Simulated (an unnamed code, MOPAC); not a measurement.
(CH2=CHGeO1.5)8 cube, neutral singlet in the gas phase. 

Cartesian coordinates (Å):
```xyz
60

Ge     2.5440     0.0488     1.6882
Ge     0.2238     2.4115     1.6681
Ge    -2.1488     0.1051     1.6580
Ge     0.1719    -2.2448     1.6799
Ge     2.5569     0.0601    -1.6121
Ge     0.2204     2.3987    -1.6283
Ge    -2.1359     0.0820    -1.6408
Ge     0.1956    -2.2528    -1.6365
O      1.3858     1.2369     2.3388
O      1.8279    -1.5844     1.6640
O      3.0280     0.5346     0.0414
O     -1.4277     1.7344     1.6549
O      0.7362     2.8512     0.0172
O     -0.9701    -1.0449     2.3407
O     -2.6273    -0.3811     0.0092
O     -0.2937    -2.6929     0.0202
O      1.3671     1.2035    -2.2875
O      1.8421    -1.5747    -1.6146
O     -1.4283     1.7166    -1.5901
O     -0.9717    -1.0856    -2.3158
C      4.1035    -0.0259     2.8234
C      4.4269    -1.1533     3.4809
H      4.7204     0.8845     2.9158
H      3.8109    -2.0637     3.3893
H      5.3162    -1.2113     4.1322
C      0.1823     3.9862     2.7835
C     -0.9441     4.3626     3.4137
H      1.1134     4.5696     2.8836
H     -1.8766     3.7827     3.3114
H     -0.9792     5.2629     4.0513
C     -3.7490     0.1071     2.7379
C     -4.9466    -0.1943     2.2057
H     -3.6484     0.3591     3.8077
H     -5.0479    -0.4503     1.1377
H     -5.8678    -0.2005     2.8137
C      0.1088    -3.7969     2.8254
C     -0.7657    -3.8718     3.8444
H      0.8148    -4.6196     2.6180
H     -1.4714    -3.0500     4.0536
H     -0.8098    -4.7527     4.5083
C      4.1581     0.0686    -2.6889
C      5.3622     0.3080    -2.1411
H      4.0516    -0.1276    -3.7691
H      5.4688     0.5048    -1.0613
H      6.2846     0.3156    -2.7473
C      0.1753     3.9576    -2.7646
C     -0.9394     4.2937    -3.4368
H      1.0940     4.5633    -2.8435
H     -1.8587     3.6897    -3.3569
H     -0.9770     5.1827    -4.0899
C     -3.6865     0.0855    -2.7927
C     -3.6908    -0.5750    -3.9641
H     -4.5702     0.6572    -2.4611
H     -2.8089    -1.1440    -4.3030
H     -4.5699    -0.5705    -4.6315
C      0.1725    -3.8244    -2.7573
C     -0.8024    -4.0345    -3.6589
H      0.9952    -4.5496    -2.6321
H     -1.6273    -3.3142    -3.7924
H     -0.8172    -4.9326    -4.3003
```
Charge 0, spin multiplicity 1.

All levels are single points at this geometry (PBE-D3(BJ)/def2-SVP); Pople sets use spherical d functions. Orbital energies aren't observables, and empty levels follow the basis.

```csv
level,HOMO (eV),LUMO (eV),gap (eV),dipole (D),"vertical IE, Delta-SCF (eV)"
PBE-D3(BJ)/def2-SVP in the unnamed code,-6.53,-1.56,4.97,0.69,8.01
PBE0-D3(BJ)/def2-SVP in the unnamed code,-7.94,-0.57,7.37,0.82,–
AM1 in MOPAC,-10.32,-1.41,8.91,0.74,–
PM3 in MOPAC,-9.05,0.46,9.51,0.26,–
PM6 in MOPAC,-9.91,-0.16,9.76,0.64,–
PM7 in MOPAC,-8.28,0.18,8.46,0.07,–
```

The unnamed code is an electronic-structure program.
